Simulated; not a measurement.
Kinetic energies: the exact non-interacting value of the Kohn-Sham orbitals and orbital-free approximations, as 100 (|E| - |E exact|)/|E exact|, negative where the magnitude is too small. Species: Ti21+ 1s1; Rg [Rn] 5f14 6d10 7s1; Hg [Hg]. Method: non-relativistic Kohn-Sham, r2SCAN, spin-polarised, spherical densities, point nucleus; meta-GGA in the generalised Kohn-Sham scheme; computed with a radial shooting solver on a logarithmic mesh with Libxc functionals. Every spin shell is full or empty, so the densities are truly spherical. Functionals are evaluated on that one density, not self-consistently.

[
 {"functional": "exact (hartree)", "Ti21+": "242.000", "Rg": "40075.5", "Hg": "18408.9"},
 {"functional": "Thomas-Fermi", "Ti21+": "-8.23", "Rg": "-4.14", "Hg": "-4.61"},
 {"functional": "von Weizsacker", "Ti21+": "0.00", "Rg": "-68.30", "Hg": "-64.58"},
 {"functional": "TF + vW", "Ti21+": "+91.77", "Rg": "+27.56", "Hg": "+30.80"},
 {"functional": "TF + vW/9", "Ti21+": "+2.89", "Rg": "-0.62", "Hg": "-0.68"},
 {"functional": "TF + vW/5", "Ti21+": "+11.77", "Rg": "+2.20", "Hg": "+2.47"},
 {"functional": "LC94", "Ti21+": "+2.37", "Rg": "+0.05", "Hg": "+0.02"},
 {"functional": "APBEK", "Ti21+": "+2.21", "Rg": "+0.06", "Hg": "+0.05"},
 {"functional": "revAPBEK", "Ti21+": "+3.10", "Rg": "+0.17", "Hg": "+0.19"},
 {"functional": "Pearson", "Ti21+": "-2.21", "Rg": "-0.74", "Hg": "-0.83"},
 {"functional": "PG1", "Ti21+": "+55.49", "Rg": "+10.95", "Hg": "+12.41"},
 {"functional": "DePristo-Kress", "Ti21+": "+3.09", "Rg": "-0.19", "Hg": "-0.19"}
]

Timing: 3 timed runs behind this took 0.03 to 0.28 s of wall time each, on one thread (processor not recorded).
